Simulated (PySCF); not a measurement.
Below is a simulated gas-phase C 1s photoelectron spectrum of `[H][Ge]([H])([CH2]C)[CH2]C` (GeEt2H2).

Every computed line was given a Gaussian of 0.4 eV full width at half maximum and an area set by the number of equivalent atoms; the highest printed point is 100. The calculation used delta-SCF UKS SCAN, pcX-2 on the ionised atom, pcseg-1 elsewhere, spin-free X2C in PySCF.

binding energy (eV), intensity and a bar:
```
    289.5          0 
    289.6          3 #
    289.7         11 ###
    289.8         32 #########
    289.9         65 ####################
    290.0         95 #############################
    290.1        100 ##############################
    290.2         82 #########################
    290.3         69 #####################
    290.4         80 ########################
    290.5         99 ##############################
    290.6         97 #############################
    290.7         69 #####################
    290.8         35 ##########
    290.9         12 ####
    291.0          3 #
    291.1          1
```

Count the maxima, the lines and the sites behind this envelope.

The curve has 2 maxima (at 290.1 and 290.5 eV). Under it lie 2 lines from 2 inequivalent carbon sites.

Decompose the envelope and assign each component. Bonds: Ge1–C2, Ge1–C9, C2–C3, C9–C10. Hydrogens: H16, H17 on Ge1; H4, H5 on C2; H6, H7, H8 on C3; H11, H12 on C9; H13, H14, H15 on C10.

```
position (eV)  relative area  line   atoms                     environment
       290.06              2  C 1s   C2/C9  carbon bonded to C, Ge and 2 H
       290.55              2  C 1s  C3/C10      carbon bonded to C and 3 H
```

Above which line width would these two lines show one maximum?

Two equal Gaussians merge once their distance is under 2σ = FWHM/1.177. With 0.50 eV between them that is a full width over 0.59 eV.

Lowest listed C 1s: C2/C9, bonded to C, 2 H and Ge. Highest, 0.49 eV above it: C3/C10, bonded to C and 3 H.

No satellites, vibrations or lifetime broadening are included. The first atom of each set that the bonding makes equivalent was ionised and stands for the set. The structure is a single PBE0-D3(BJ)/def2-SVP conformer in the gas phase; no vibrational or solvent corrections.

Time and hardware: the PySCF run behind this (17 atoms in its input) took 22 s of wall time on one thread of Arm Neoverse V2, with a peak memory of 0.57 GiB. The host was shared with other jobs.
